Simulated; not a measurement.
Gas-phase electronic energies from the program, PBE0-D4/def2-TZVP geometries. CCSD(T)/CBS is the MP2 limit (def2-TZVPP, def2-QZVPP) plus CCSD(T) − MP2 in def2-TZVPP, frozen cores. This one scheme is used for every species. Functionals use def2-TZVPP. One conformer a species, not always the lowest.

Consider the substitution at a C–C bond: `BCC[SiH3]` + `BCS` → `BCSC[SiH3]` + `BC`.

```json
{"species": "`BCC[SiH3]`", "ωB97X-V energy (Eh)": "-395.91199"}
{"species": "`BCS`", "ωB97X-V energy (Eh)": "-464.08290"}
{"species": "`BCSC[SiH3]`", "ωB97X-V energy (Eh)": "-794.05683"}
{"species": "`BC`", "ωB97X-V energy (Eh)": "-65.94345"}
```

Task: Work out ΔE.

Result: ΔE = (-794.05683) + (-65.94345) − (-395.91199) − (-464.08290) = -0.00539 Eh = -14.2 kJ/mol. CCSD(T)/CBS gives -13.0 kJ/mol.

Largest T1 diagnostic among the species: 0.011.

The D4 term adds −3.6 kJ/mol with B3LYP and −2.1 kJ/mol with PBE0; it sums over pairs of atoms, weighted by their polarisabilities, and B3LYP, whose exchange is more repulsive, gets the larger term.

B3LYP here is the variant with VWN-RPA as its local correlation; programs differ in this.

Wall times of runs on species here (7 to 14 atoms): PBE0-D4/def2-TZVPP single point (4 runs), 1.3 to 4 s each; CCSD(T)/def2-TZVPP single point (4 runs), 7 s to 11 min each. They ran on 2 to 4 threads of various AMD EPYC and Arm Neoverse processors (where recorded). Some hosts were shared, and the program was a development build.
